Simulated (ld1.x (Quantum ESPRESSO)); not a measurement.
**Logarithmic derivatives: Np, RRKJ**

neptunium (Np), norm-conserving RRKJ (Kleinman–Bylander form), made with ld1.x (Quantum ESPRESSO) 7.5 (BP86, scalar-relativistic). Core [Xe] 4f14 5d10, reference 5f4 6s2 6p6 6d1 7s2 7p0. Waves: 6s (bound): rc 2.15 bohr; 6d (bound): rc 2.45 bohr; 5f (bound): rc 1.30 bohr; 6p (bound): rc 2.75 bohr. Local part: the p channel. Core correction: a·sin(br)/r model core inside 1.05 bohr.

Occupied shells without a wave of their own: 7s. They enter only through the test configuration that unscreens the potential, and ld1.x also counts them in the model core charge.

The phase is arctan(r·u′/u) with u = r·R(r), unwrapped; energies in Ry, scanned from -6 to 5 Ry. A pole is an energy at which the radial function vanishes at the test radius. The pseudo phase is shifted by a multiple of π to meet the all-electron one at the reference energy, and phase errors are pseudo minus all-electron; the curves can meet again beyond the range given. Levels narrower than the energy grid can be missing from the lists of poles.

```tsv
channel	radius (bohr)	reference energy (Ry)	poles, all-electron	poles, pseudo	unbroken range about the reference energy with phases within 0.05 rad	phase error 1 Ry above the reference energy (rad)
s	3.00	-3.68	-3.63, 2.48	-3.65, -0.04, 4.11	not even at the reference energy	-0.008
p	3.00	-1.77	-1.53, 4.32	-1.55, 3.14	-1.8 to -0.1	-0.016
d	3.00	-0.18	0.88	0.85	below 2.2	-0.006
f	3.00	-0.32	-0.22, 3.97	-0.25, 4.13	not even at the reference energy	-0.021
```

An occupied level of the Bessel-basis test differs from the generator's by 0.02 Ry, so cutoffs and ghosts were not judged. The potential misses its own reference levels by up to 3.9 eV, so it is not fit for use. ld1.x takes every shell without a wave as core, so the model core holds the 7s electrons as well and exchange and correlation see them twice. This cancels in the reference configuration, but the file is broken for other ones, and its errors say nothing about a proper core correction.

Phases in the p channel:

```
E (Ry)  all-electron  pseudo
 -6.00         1.423   1.423
 -5.48         1.414   1.414
 -4.96         1.403   1.403
 -4.44         1.390   1.389
 -3.92         1.372   1.371
 -3.40         1.346   1.345
 -2.88         1.300   1.298
 -2.36         1.171   1.165
 -1.84        -1.006  -1.051
 -1.32        -1.660  -1.670
 -0.80        -1.767  -1.782
 -0.28        -1.855  -1.889
  0.24        -1.986  -2.087
  0.76        -2.290  -2.762
  1.28        -3.249  -4.068
  1.80        -4.165  -4.464
  2.32        -4.450  -4.604
  2.84        -4.569  -4.679
  3.36        -4.636  -4.733
  3.88        -4.682  -4.782
  4.40        -4.718  -4.836
  4.92        -4.749  -4.914
```

Run time: the calculation behind this took 7.3 s of wall time on one thread (processor not recorded).
